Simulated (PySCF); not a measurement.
Cl$_{2}$In, doublet, geometry from GFN2-xTB (such geometries of metal compounds can be far from the true shape) (the spin is typed, not shown lowest) (core potentials on In).

Input for PySCF:
```python
from pyscf import gto, scf, dft

mol = gto.Mole()
mol.atom = '''
    In    0.34757531   -0.02025724    0.39100460
    Cl    1.00831653    0.38636565   -1.88660393
    Cl   -2.01015125   -0.32797714    0.75959066
'''
mol.basis = 'def2-svp'
mol.ecp = {'In': 'def2-svp'}
mol.spin = 1
mol.verbose = 4
mol.build()

mf = dft.UKS(mol)
mf.xc = 'wb97m_v'
mf.grids.atom_grid = (99, 590)
mf.grids.prune = None
mf.kernel()
```

**Question.** What <S^2> does WB97M-V/def2-SVP (PySCF) give?

**Answer.** 0.756

**Question.** Give the number of basis functions at the level WB97M-V/def2-SVP.

**Answer.** 62

These values belong to the state on which the SCF converged, which isn't shown to be the lowest.

**Question.** Roughly what does it cost on one core?

**Answer.** roughly 80 core-seconds.
